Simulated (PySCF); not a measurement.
**How methods differ on the excitation energy of Ac²⁺**

Ac²⁺ [Rn] 7s1 (2S) → Ac²⁺ [Rn] 7p1 (2P), as a difference of total energies. All numbers are calculated (PySCF 2.14, scalar relativity by spin-free X2C-1e, in cc-pVDZ-X2C). Correlated levels: valence: [Xe] 4f14 5d10 frozen; valence and next inner shell: [Kr] 4d10 4f14 frozen. The calculations carry no spin-orbit coupling.

```csv
method,excitation energy (eV)
UHF,4.188
LDA,4.434
PBE,4.238
PBE0,4.247
r2SCAN,4.097
MP2 (valence),4.460
SCS-MP2 (valence),4.400
MP2 (valence and next inner shell),4.553
SCS-MP2 (valence and next inner shell),4.475
```

Question: How much does correlation contribute at MP2 (valence and next inner shell)?

Answer: 4.553 − (4.188) = 0.365 eV, measured against UHF.

A first-order spin-orbit estimate (lowest level to lowest level, LS coupling) adds -0.620 eV.

The basis was made for the ground configuration and has no added diffuse functions, so the excitation energy can come out too high.
